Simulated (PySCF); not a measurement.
B3LYP has the VWN-RPA correlation part, as in Gaussian. 

Method: B3LYP-D3(BJ)/def2-TZVP // B3LYP-D3(BJ)/def2-SVP run with PySCF.

```python
import json, numpy as np
from pyscf import gto, dft
from fastk import lowrank_exchange
atoms = """
C      0.697145     2.657858     0.289019
O     -0.223567     1.617525     0.587925
Ge    -0.005965     0.007635    -0.062796
F     -0.088160     0.104623    -1.802114
O     -1.280065    -1.058071     0.488156
C     -2.646572    -0.747984     0.251903
O      1.563453    -0.628369     0.378730
C      1.965882    -1.929560    -0.026556
H      1.713933     2.417203     0.644897
H      0.742504     2.866228    -0.794588
H      0.351796     3.566869     0.804313
H     -2.869951    -0.675748    -0.827241
H     -3.251738    -1.561841     0.679110
H     -2.939424     0.199303     0.737023
H      1.294453    -2.707893     0.375690
H      1.997596    -2.024698    -1.126381
H      2.978683    -2.103080     0.367424
"""
def scf(charge, spin, dm0=None):
    mol = gto.M(atom=atoms, basis='def2-tzvp', ecp={}, charge=charge, spin=spin, verbose=4, max_memory=5040)
    mf = dft.KS(mol, xc='b3lyp').density_fit(auxbasis="def2-universal-jkfit")
    mf.disp = 'd3bj'
    mf.grids.level = 3
    mf.conv_tol = 1e-8
    mf.max_cycle = 60
    mf.kernel(dm0)
    if not mf.converged:
        mf = mf.newton().run(mf.mo_coeff, mf.mo_occ).undo_soscf()
    return mf
mf = scf(0, 0)
lowrank_exchange(mf)  # same exchange matrices as the stock routine, built faster for response steps
e, occ = np.ravel(mf.mo_energy), np.ravel(mf.mo_occ)
ev = 27.211386245988
occupied, empty = np.sort(e[occ > 0]) * ev, np.sort(e[occ == 0]) * ev
print("highest occupied levels (eV):", np.round(occupied[-6:], 3))
print("lowest empty levels (eV):", np.round(empty[:6], 3))
res = dict(converged=bool(mf.converged), energy=mf.e_tot, dispersion=float(mf.get_dispersion()) if mf.do_disp() else 0.0, nlc=bool(mf.do_nlc()), nao=mf.mol.nao, cycles=mf.cycles,
           occupied=occupied[-8:].tolist(), empty=empty[:8].tolist(), dipole=mf.dip_moment().tolist(), s2=float(mf.spin_square()[0]),
           mulliken=mf.mulliken_pop(verbose=3)[1].tolist(), meta_lowdin=mf.mulliken_meta(verbose=3)[1].tolist())
mf.grids = dft.gen_grid.Grids(mf.mol).set(level=1).build()  # coarser grid for the response steps
for singlet, n in ((True, 6), (False, 3)):
    td = mf.TDA(); td.singlet = singlet; td.nstates = n; td.conv_tol = 1e-4; td.kernel(); td.analyze(verbose=3)
    res["singlets" if singlet else "triplets"] = dict(e=(td.e * ev).tolist(), converged=np.ravel(td.converged).tolist(), f=td.oscillator_strength().tolist() if singlet else None)
dm = mf.make_rdm1()
res["vertical"] = []
for charge, spin in [(1, 1)]:
    ion = scf(charge, spin, np.array([dm / 2, dm / 2]) if dm.ndim == 2 else dm.sum(0))
    res["vertical"].append(dict(charge=charge, spin=spin, energy=ion.e_tot, converged=bool(ion.converged), s2=float(ion.spin_square()[0]), homo=float(np.ravel(ion.mo_energy)[np.ravel(ion.mo_occ) > 0].max() * ev)))
json.dump(res, open("result.json", "w"))
```

Output (fastk is a local helper that only speeds up exchange builds; the second block of atomic charges is the meta-Löwdin one):

```
nuclear repulsion = 774.975046504718
number of shells = 129
number of NR pGTOs = 494
number of NR cGTOs = 319
basis = def2-tzvp
ecp = {}

******** <class 'pyscf.df.df_jk.DFRKS'> ********
method = DFRKS
initial guess = minao
damping factor = 0
level_shift factor = 0
DIIS = <class 'pyscf.scf.diis.CDIIS'>
diis_start_cycle = 1
diis_space = 8
diis_damp = 0
SCF conv_tol = 1e-08
SCF conv_tol_grad = None
SCF max_cycles = 60
direct_scf = False
XC library pyscf.dft.libxc version 7.1.2
    S. Lehtola, C. Steigemann, M. J. T. Oliveira, and M. A. L. Marques,  SoftwareX 7, 1–5 (2018)
XC functionals = b3lyp
    P. J. Stephens, F. J. Devlin, C. F. Chabalowski, and M. J. Frisch,  J. Phys. Chem. 98, 11623 (1994)
radial grids:
    Treutler-Ahlrichs [JCP 102, 346 (1995); DOI:10.1063/1.469408] (M4) radial grids

becke partition: Becke, JCP 88, 2547 (1988); DOI:10.1063/1.454033
grids dens level: 3
symmetrized grids: False
small_rho_cutoff = 0
Initial guess from minao.
tot grids = 207776
******** <class 'pyscf.df.df.DF'> ********
auxbasis = def2-universal-jkfit
Calc dispersion correction with DFTD3.
Parameters: xc=b3lyp, version=d3bj, atm=False
init E= -2522.5159822704
  HOMO = -0.368138100577261  LUMO = -0.0952104830324529  gap/eV = 7.42674
cycle= 1 E= -2522.26714251414  delta_E= 0.249  |g|= 1.51  |ddm|= 3.17
  HOMO = -0.167882231035705  LUMO = 0.0277640002674062  gap/eV = 5.32381
cycle= 2 E= -2521.60377744995  delta_E= 0.663  |g|= 2.56  |ddm|= 2.24
  HOMO = -0.304650969084048  LUMO = -0.0198428068214938  gap/eV = 7.75002
cycle= 3 E= -2522.59580286284  delta_E= -0.992  |g|= 0.145  |ddm|= 1.53
  HOMO = -0.295658314696321  LUMO = -0.0172985408864221  gap/eV = 7.57456
cycle= 4 E= -2522.59739148817  delta_E= -0.00159  |g|= 0.117  |ddm|= 0.129
  HOMO = -0.3007925005109  LUMO = -0.0187526832751104  gap/eV = 7.67469
cycle= 5 E= -2522.59933405227  delta_E= -0.00194  |g|= 0.0248  |ddm|= 0.0648
  HOMO = -0.300206996048391  LUMO = -0.0184553370577802  gap/eV = 7.66685
cycle= 6 E= -2522.59941652338  delta_E= -8.25e-05  |g|= 0.00619  |ddm|= 0.0148
  HOMO = -0.300224132782009  LUMO = -0.0182774165445281  gap/eV = 7.67216
cycle= 7 E= -2522.59942163933  delta_E= -5.12e-06  |g|= 0.000825  |ddm|= 0.00359
  HOMO = -0.300291263133271  LUMO = -0.018361586623989  gap/eV = 7.67170
cycle= 8 E= -2522.59942176886  delta_E= -1.3e-07  |g|= 0.000219  |ddm|= 0.000804
  HOMO = -0.300286931991687  LUMO = -0.0183441241873155  gap/eV = 7.67205
cycle= 9 E= -2522.59942177927  delta_E= -1.04e-08  |g|= 4.87e-05  |ddm|= 0.000189
  HOMO = -0.300282664628083  LUMO = -0.0183417825815084  gap/eV = 7.67200
cycle= 10 E= -2522.59942177976  delta_E= -4.83e-10  |g|= 1.35e-05  |ddm|= 3.38e-05
  HOMO = -0.300284052176326  LUMO = -0.0183443257563098  gap/eV = 7.67197
Extra cycle  E= -2522.59942177974  delta_E= 1.27e-11  |g|= 1.69e-05  |ddm|= 2.19e-05
converged SCF energy = -2522.59942177974
highest occupied levels (eV): [-9.314 -8.846 -8.846 -8.514 -8.172 -8.171]
lowest empty levels (eV): [-0.499  1.25   1.251  1.339  1.932  2.271]
Calc dispersion correction with DFTD3.
Parameters: xc=b3lyp, version=d3bj, atm=False
Dipole moment(X, Y, Z, Debye):  0.01138, -0.01610,  0.22425
 ** Mulliken atomic charges  **
charge of    0C =     -0.18138
charge of    1O =     -0.39683
charge of    2Ge =      1.03006
charge of    3F =     -0.38721
charge of    4O =     -0.39689
charge of    5C =     -0.18138
charge of    6O =     -0.39688
charge of    7C =     -0.18138
charge of    8H =      0.12305
charge of    9H =      0.12035
charge of   10H =      0.12055
charge of   11H =      0.12046
charge of   12H =      0.12056
charge of   13H =      0.12296
charge of   14H =      0.12303
charge of   15H =      0.12036
charge of   16H =      0.12058
 ** Mulliken atomic charges  **
charge of    0C =     -0.10300
charge of    1O =     -0.59334
charge of    2Ge =      1.60711
charge of    3F =     -0.51849
charge of    4O =     -0.59336
charge of    5C =     -0.10299
charge of    6O =     -0.59336
charge of    7C =     -0.10300
charge of    8H =      0.10669
charge of    9H =      0.10500
charge of   10H =      0.12178
charge of   11H =      0.10501
charge of   12H =      0.12178
charge of   13H =      0.10668
charge of   14H =      0.10667
charge of   15H =      0.10502
charge of   16H =      0.12178
tot grids = 66048

******** <class 'pyscf.tdscf.rks.TDA'> for <class 'pyscf.df.df_jk.DFRKS'> ********
nstates = 6 singlet
deg_eia_thresh = 1.000e-03
wfnsym = None
conv_tol = 0.0001
eigh lindep = 1e-12
eigh level_shift = 0
eigh max_cycle = 100

Excitation energies (eV)
[6.48110454 6.48215553 6.89714734 7.34600349 7.34700126 7.76465591]

** Singlet excitation energies and oscillator strengths **
Excited State   1:      6.48110 eV    191.30 nm  f=0.0065
Excited State   2:      6.48216 eV    191.27 nm  f=0.0066
Excited State   3:      6.89715 eV    179.76 nm  f=0.0126
Excited State   4:      7.34600 eV    168.78 nm  f=0.0514
Excited State   5:      7.34700 eV    168.75 nm  f=0.0516
Excited State   6:      7.76466 eV    159.68 nm  f=0.0132

******** <class 'pyscf.tdscf.rks.TDA'> for <class 'pyscf.df.df_jk.DFRKS'> ********
nstates = 3 triplet
deg_eia_thresh = 1.000e-03
wfnsym = None
conv_tol = 0.0001
eigh lindep = 1e-12
eigh level_shift = 0
eigh max_cycle = 100

Excitation energies (eV)
[6.08451941 6.0853186  6.40212137]

** Triplet excitation energies and oscillator strengths **
Excited State   1:      6.08452 eV    203.77 nm  f=0.0000
Excited State   2:      6.08532 eV    203.74 nm  f=0.0000
Excited State   3:      6.40212 eV    193.66 nm  f=0.0000

nuclear repulsion = 774.975046504718
number of shells = 129
number of NR pGTOs = 494
number of NR cGTOs = 319
basis = def2-tzvp
ecp = {}

******** <class 'pyscf.df.df_jk.DFUKS'> ********
method = DFUKS
initial guess = minao
damping factor = 0
level_shift factor = 0
DIIS = <class 'pyscf.scf.diis.CDIIS'>
diis_start_cycle = 1
diis_space = 8
diis_damp = 0
SCF conv_tol = 1e-08
SCF conv_tol_grad = None
SCF max_cycles = 60
direct_scf = False
number electrons alpha = 46  beta = 45
XC library pyscf.dft.libxc version 7.1.2
    S. Lehtola, C. Steigemann, M. J. T. Oliveira, and M. A. L. Marques,  SoftwareX 7, 1–5 (2018)
XC functionals = b3lyp
    P. J. Stephens, F. J. Devlin, C. F. Chabalowski, and M. J. Frisch,  J. Phys. Chem. 98, 11623 (1994)
radial grids:
    Treutler-Ahlrichs [JCP 102, 346 (1995); DOI:10.1063/1.469408] (M4) radial grids

becke partition: Becke, JCP 88, 2547 (1988); DOI:10.1063/1.454033
grids dens level: 3
symmetrized grids: False
small_rho_cutoff = 0
tot grids = 207776
******** <class 'pyscf.df.df.DF'> ********
auxbasis = def2-universal-jkfit
Calc dispersion correction with DFTD3.
Parameters: xc=b3lyp, version=d3bj, atm=False
init E= -2522.59942177974
  alpha nocc = 46  HOMO = -0.300283654770069  LUMO = -0.0183423561665208

WARN: beta  nocc = 45  HOMO -0.300315750507939 >= LUMO -0.300283654770072

WARN: HOMO -0.300283654770069 >= LUMO -0.300283654770072

cycle= 1 E= -2522.17317034584  delta_E= 0.426  |g|= 0.315  |ddm|= 0.518
  alpha nocc = 46  HOMO = -0.482516426465195  LUMO = -0.275049054520217
  beta  nocc = 45  HOMO = -0.497679588126898  LUMO = -0.475930910574926
  HOMO = -0.482516426465  LUMO = -0.475930910575  gap/eV = 0.17920
cycle= 2 E= -2521.87279380524  delta_E=  0.3  |g|= 0.886  |ddm|= 0.888
  alpha nocc = 46  HOMO = -0.518747627956224  LUMO = -0.237812662656381
  beta  nocc = 45  HOMO = -0.503742371404955  LUMO = -0.473748922169792
  HOMO = -0.503742371405  LUMO = -0.47374892217  gap/eV = 0.81616
cycle= 3 E= -2522.17224556989  delta_E= -0.299  |g|= 0.331  |ddm|= 0.77
  alpha nocc = 46  HOMO = -0.505196464781136  LUMO = -0.223346215361069
  beta  nocc = 45  HOMO = -0.480736242395944  LUMO = -0.463439436529105
  HOMO = -0.480736242396  LUMO = -0.463439436529  gap/eV = 0.47067
cycle= 4 E= -2522.20385990771  delta_E= -0.0316  |g|= 0.214  |ddm|= 0.427
  alpha nocc = 46  HOMO = -0.49389778542523  LUMO = -0.214791996777166
  beta  nocc = 45  HOMO = -0.469073105867233  LUMO = -0.456215848772769
  HOMO = -0.469073105867  LUMO = -0.456215848773  gap/eV = 0.34986
cycle= 5 E= -2522.22066350551  delta_E= -0.0168  |g|= 0.109  |ddm|= 0.229
  alpha nocc = 46  HOMO = -0.500198822933948  LUMO = -0.210704471890843
  beta  nocc = 45  HOMO = -0.474567601794975  LUMO = -0.448956403420859
  HOMO = -0.474567601795  LUMO = -0.448956403421  gap/eV = 0.69692
cycle= 6 E= -2522.22551041935  delta_E= -0.00485  |g|= 0.0337  |ddm|= 0.0727
  alpha nocc = 46  HOMO = -0.503673568067979  LUMO = -0.211792993306581
  beta  nocc = 45  HOMO = -0.475852469127362  LUMO = -0.44711777078348
  HOMO = -0.475852469127  LUMO = -0.447117770783  gap/eV = 0.78191
cycle= 7 E= -2522.22589221811  delta_E= -0.000382  |g|= 0.0199  |ddm|= 0.0192
  alpha nocc = 46  HOMO = -0.506740967284183  LUMO = -0.212131479860751
  beta  nocc = 45  HOMO = -0.476606927043845  LUMO = -0.446364328264005
  HOMO = -0.476606927044  LUMO = -0.446364328264  gap/eV = 0.82294
cycle= 8 E= -2522.22602842643  delta_E= -0.000136  |g|= 0.0117  |ddm|= 0.012
  alpha nocc = 46  HOMO = -0.508097163174753  LUMO = -0.211847505022313
  beta  nocc = 45  HOMO = -0.476625647310677  LUMO = -0.445851424493284
  HOMO = -0.476625647311  LUMO = -0.445851424493  gap/eV = 0.83741
cycle= 9 E= -2522.22608133392  delta_E= -5.29e-05  |g|= 0.00685  |ddm|= 0.00883
  alpha nocc = 46  HOMO = -0.509134715198128  LUMO = -0.211676248920277
  beta  nocc = 45  HOMO = -0.476691509968384  LUMO = -0.445599331439009
  HOMO = -0.476691509968  LUMO = -0.445599331439  gap/eV = 0.84606
cycle= 10 E= -2522.22610504709  delta_E= -2.37e-05  |g|= 0.00384  |ddm|= 0.00727
  alpha nocc = 46  HOMO = -0.509892141117488  LUMO = -0.211718664236038
  beta  nocc = 45  HOMO = -0.476753143483479  LUMO = -0.445601652404032
  HOMO = -0.476753143483  LUMO = -0.445601652404  gap/eV = 0.84768
cycle= 11 E= -2522.22611679962  delta_E= -1.18e-05  |g|= 0.00217  |ddm|= 0.00842
  alpha nocc = 46  HOMO = -0.510131668111067  LUMO = -0.211799475433175
  beta  nocc = 45  HOMO = -0.476886535468701  LUMO = -0.445717487262696
  HOMO = -0.476886535469  LUMO = -0.445717487263  gap/eV = 0.84815
cycle= 12 E= -2522.22612061971  delta_E= -3.82e-06  |g|= 0.00115  |ddm|= 0.00401
  alpha nocc = 46  HOMO = -0.510000920930855  LUMO = -0.211660011032464
  beta  nocc = 45  HOMO = -0.476758332562815  LUMO = -0.445614482879471
  HOMO = -0.476758332563  LUMO = -0.445614482879  gap/eV = 0.84747
cycle= 13 E= -2522.22612243701  delta_E= -1.82e-06  |g|= 0.0008  |ddm|= 0.00446
  alpha nocc = 46  HOMO = -0.509928188795413  LUMO = -0.211701931307303
  beta  nocc = 45  HOMO = -0.476777390251212  LUMO = -0.445688773818487
  HOMO = -0.476777390251  LUMO = -0.445688773818  gap/eV = 0.84596
cycle= 14 E= -2522.22612285038  delta_E= -4.13e-07  |g|= 0.000379  |ddm|= 0.00125
  alpha nocc = 46  HOMO = -0.509951525065177  LUMO = -0.21170104531344
  beta  nocc = 45  HOMO = -0.476780767754815  LUMO = -0.445671302111188
  HOMO = -0.476780767755  LUMO = -0.445671302111  gap/eV = 0.84653
cycle= 15 E= -2522.22612301896  delta_E= -1.69e-07  |g|= 0.00029  |ddm|= 0.00104
  alpha nocc = 46  HOMO = -0.509932992819819  LUMO = -0.211694503877553
  beta  nocc = 45  HOMO = -0.47676924747101  LUMO = -0.445668706137645
  HOMO = -0.476769247471  LUMO = -0.445668706138  gap/eV = 0.84629
cycle= 16 E= -2522.22612312907  delta_E= -1.1e-07  |g|= 9.6e-05  |ddm|= 0.00135
  alpha nocc = 46  HOMO = -0.509927085682722  LUMO = -0.211699626233198
  beta  nocc = 45  HOMO = -0.476764788001338  LUMO = -0.44567121960566
  HOMO = -0.476764788001  LUMO = -0.445671219606  gap/eV = 0.84610
cycle= 17 E= -2522.22612313449  delta_E= -5.41e-09  |g|= 6.05e-05  |ddm|= 0.000165
  alpha nocc = 46  HOMO = -0.509942238438823  LUMO = -0.211699042157463
  beta  nocc = 45  HOMO = -0.47677552820922  LUMO = -0.445669567123352
  HOMO = -0.476775528209  LUMO = -0.445669567123  gap/eV = 0.84644
Extra cycle  E= -2522.22612311156  delta_E= 2.29e-08  |g|= 0.000231  |ddm|= 0.00023
converged SCF energy = -2522.22612311156  <S^2> = 0.75584372  2S+1 = 2.0058352
```

Cost: very roughly 9 core-minutes.
